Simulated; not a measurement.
Exchange energies: the exact (Fock) value of the Kohn-Sham orbitals and density-functional approximations, as 100 (|E| - |E exact|)/|E exact|, negative where the magnitude is too small. Species: K [Ar] 4s1; B2+ [He] 2s1; Rh4+ [Kr] 4d5. All-electron calculation, non-relativistic Kohn-Sham, exchange-only PBE, spin-polarised, spherical densities, point nucleus. Program: a radial shooting solver on a logarithmic mesh with Libxc functionals. Every spin shell is full or empty, so the densities are truly spherical. Functionals are evaluated on that one density, not self-consistently.

\begin{tabular}{lrrr}
functional & K & B2+ & Rh4+ \\ \hline
exact (hartree) & -32.6237 & -3.21744 & -132.579 \\
LDA & -7.49 & -13.34 & -5.15 \\
B88 & -0.01 & -0.26 & -0.01 \\
PBE & -0.52 & -1.24 & -0.48 \\
PBEsol & -3.32 & -5.57 & -2.41 \\
RPBE & -0.04 & +0.39 & -0.26 \\
PW91 & -0.10 & -0.92 & -0.06 \\
OPTX & +0.12 & -0.10 & +1.08 \\
WC & -1.47 & -3.28 & -0.96 \\
SOGGA & -3.35 & -5.75 & -2.42 \\
G96 & +0.10 & -0.08 & +0.30 \\
EV93 & +0.92 & +4.50 & -0.24 \\
APBE & +0.56 & +0.34 & +0.29 \\
TPSS & +0.17 & +0.39 & -0.27 \\
SCAN & +0.29 & -0.05 & +0.18 \\
MS2 & +0.02 & +0.47 & -0.57 \\
\end{tabular}

Cost: 3 timed runs behind this took 0.05 to 0.13 s of wall time each, on one thread (processor not recorded).
